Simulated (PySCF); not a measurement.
## The 9-electron isoelectronic series, non-relativistic

All values are computed (PySCF 2.14, energy differences of UHF-based or UKS calculations, no spin-orbit coupling). Each ion has its own even-tempered basis scaled to its charge (17s10p5d5f4g for the first); frozen: nothing. Ionisation energies in eV.

```csv
ion,configuration,UHF,LDA,PBE,PBE0,r2SCAN,MP2 (all electrons),"NIST (with spin-orbit, Breit and QED)"
Hg⁷¹⁺,[He] 2s2 2p5 (2P),18658.8,18651.8,18656.8,18657.8,18662.6,18660.4,18910 ± 60 (t)
Pb⁷³⁺,[He] 2s2 2p5 (2P),19680.7,19673.4,19678.6,19679.6,19684.6,19682.4,19970 ± 90 (t)
Po⁷⁵⁺,[He] 2s2 2p5 (2P),20729.9,20722.2,20727.6,20728.7,20733.8,20731.5,21050 ± 100 (t)
Rn⁷⁷⁺,[He] 2s2 2p5 (2P),21806.2,21798.2,21803.8,21804.9,21810.1,21807.8,22160 ± 120 (t)
Ra⁷⁹⁺,[He] 2s2 2p5 (2P),22909.7,22901.5,22907.3,22908.4,22913.7,22911.4,23300 ± 140 (t)
Th⁸¹⁺,[He] 2s2 2p5 (2P),24040.5,24031.9,24037.9,24039.1,24044.5,24042.1,24480 ± 160 (t)
Pu⁸⁵⁺,[He] 2s2 2p5 (2P),26383.7,26374.5,26380.8,26382.0,26387.8,26385.3,26920 ± 220 (t)
Cm⁸⁷⁺,[He] 2s2 2p5 (2P),27596.1,27586.6,27593.1,27594.4,27600.2,27597.7,28180 ± 250 (t)
Cf⁸⁹⁺,[He] 2s2 2p5 (2P),28835.7,28825.9,28832.6,28833.9,28839.9,28837.3,29500 ± 300 (t)
```

(1) Interpolate the row of U⁸³⁺.

Each ion has its own basis, so a series isn't perfectly smooth.

NIST values marked (s) are semi-empirical, (t) theoretical. Open shells are high-spin determinants of the terms that Hund's rules give.

All relativistic terms are absent from the calculated values; where these lie close to NIST, scalar and spin-orbit shifts of opposite sign can cancel.

Answers

(1) configuration [He] 2s2 2p5 (2P); UHF 25198.5; LDA 25189.6; PBE 25195.8; PBE0 25196.9; r2SCAN 25202.6; MP2 (all electrons) 25200.1; NIST (with spin-orbit, Breit and QED) 25680 ± 190 (t).
